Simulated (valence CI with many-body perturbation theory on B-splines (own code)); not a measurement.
# Ra⁵⁶⁺: what the settings do

Computed by valence CI with perturbative core correlation (CI+MBPT): four valence electrons over a frozen Dirac-Fock core [Ar] 3d10, a basis of 6 s, 6 p, 5 d, 3 f, 1 g functions for each j, with the one-electron correlation potential Σ1, the two-electron term Σ2, the three-electron term Σ3, Breit, model QED; selected CI, second order for the rest, scaled by the run's own slope (own B-spline code, finite nucleus).

No measured spectrum was set against this ion. As an estimate, large intervals hold to a few tenths of a per cent, small ones and those within an open d or f shell to about a per cent.

The reference run has the lowest level (4s^2 4p1/2^2) J=0 and an ionisation energy of 3684.45 eV. Its largest variational space holds 9560 state functions.

Levels are named by their leading jj configuration (3d3/2^4 stands for four electrons in 3d with j = 3/2), which in mixed levels can hold well under half, so a name can repeat and another be missing.

Reference levels: (4s^2 4p1/2 4p3/2) J=1 1925890, (4s^2 4p1/2 4p3/2) J=2 1969940, (4s 4p1/2^2 4p3/2) J=2 3011900, (4s 4p1/2^2 4p3/2) J=1 3162350, (4s^2 4p1/2 4d3/2) J=2 3565410, (4s^2 4p1/2 4d3/2) J=1 3762450, (4s^2 4p3/2^2) J=2 3929860, (4s^2 4p3/2^2) J=0 4025020, (4s^2 4p1/2 4d5/2) J=2 4073690, (4s^2 4p1/2 4d5/2) J=3 4083550, (4s 4p1/2^2 4d3/2) J=1 4663940, (4s 4p1/2^2 4d3/2) J=2 4704310 cm⁻¹.

Q: Rank these changes by the mean size of the shift of these levels, smallest first.
A. lowest core n in screening and Σ2 1 → 3
B. correlating orbitals by l 3 3 3 2 1 → 4 4 0 0 0
C. scale of Σ1 1 → 2

A: A (72 cm⁻¹), B (770 cm⁻¹), C (2600 cm⁻¹).

Cost: 4 timed runs behind this took 30 to 42 s of wall time each, on one thread of Arm Neoverse N1. The hosts were shared with other jobs.
